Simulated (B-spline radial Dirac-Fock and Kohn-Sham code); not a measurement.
# Ionisation of each subshell: Po¹⁸⁺

System: the Po¹⁸⁺ ion in the configuration [Kr] 4d10 4f14 5s2 5p4; nuclear rms radius 5.5628 fm (A = 209).

Method: Dirac-Fock (average of configuration) total-energy differences with a finite nucleus, the Breit interaction including its frequency dependence, and self-energy and vacuum-polarisation corrections. Computed with an atomic code on a B-spline grid. Correlation energy is missing from these numbers. Energies are counted from the vacuum level. Not every subshell is listed.

All terms are in eV, carry their sign (relaxation lowers the binding energy) and add up to the binding energy; ⟨r⟩ is the mean radius of the orbital in the initial state.

| subshell | −ε (Koopmans) | relaxation | Gaunt | retardation | self-energy | vacuum polarisation | binding energy | ⟨r⟩ (bohr) |
| --- | --- | --- | --- | --- | --- | --- | --- | --- |
| K | 94141.7 | -86.71 | -387.47 | 36.66 | -238.39 | 52.55 | 93518.3 | 0.016 |
| L1 | 17473.3 | -48.33 | -44.96 | 3.36 | -36.76 | 7.70 | 17354.3 | 0.065 |
| L2 | 16782.2 | -53.42 | -76.48 | 7.78 | -1.75 | 0.61 | 16659.0 | 0.053 |
| L3 | 14321.6 | -48.99 | -50.55 | 11.41 | -3.15 | -0.25 | 14230.1 | 0.062 |
| M1 | 4611.0 | -23.69 | -8.63 | 0.62 | -8.59 | 1.77 | 4572.5 | 0.168 |
| M2 | 4300.3 | -24.97 | -14.85 | 1.30 | -0.61 | 0.15 | 4261.3 | 0.159 |
| M3 | 3740.0 | -22.62 | -9.45 | 2.26 | -0.81 | -0.07 | 3709.3 | 0.175 |
| M4 | 3238.7 | -25.76 | -6.68 | 0.65 | 0.59 | -0.08 | 3207.4 | 0.152 |
| M5 | 3121.4 | -24.94 | -4.66 | 0.70 | 0.28 | -0.08 | 3092.7 | 0.157 |
| N1 | 1406.4 | -6.63 | -2.01 | 0.16 | -2.20 | 0.45 | 1396.2 | 0.369 |
| N2 | 1269.1 | -6.65 | -3.43 | 0.31 | -0.11 | 0.03 | 1259.2 | 0.370 |
| N4 | 904.5 | -5.67 | -1.14 | 0.11 | 0.16 | -0.02 | 897.9 | 0.404 |
| N5 | 877.6 | -5.32 | -0.68 | 0.13 | 0.09 | -0.02 | 871.8 | 0.414 |
| N6 | 587.3 | -5.67 | -0.02 | -0.04 | 0.13 | -0.02 | 581.6 | 0.413 |
| N7 | 580.9 | -5.48 | 0.18 | -0.04 | 0.11 | -0.02 | 575.7 | 0.419 |
| O1 | 545.3 | -0.67 | -0.53 | 0.04 | -0.56 | 0.12 | 543.7 | 0.764 |
| O2,3 | 468.5 | -0.55 | -0.62 | 0.12 | -0.03 | 0.00 | 467.5 | 0.848 |

For the deepest level, K (1s), the Breit terms make up -0.375 % of the binding energy, QED -0.199 % and orbital relaxation -0.093 %.

Spin-orbit splittings: 2p 2428.9 eV, 3p 552.0 eV, 3d 114.8 eV, 4d 26.09 eV, 4f 5.94 eV.

Going to the tabulated ground configuration of the next ion removes an electron from O2,3 (5p), computed at 467.5 eV. NIST lists 473 ± 24 eV as the ionisation energy of this species (theoretical), +5.53 eV from the computed value, within the stated uncertainty.
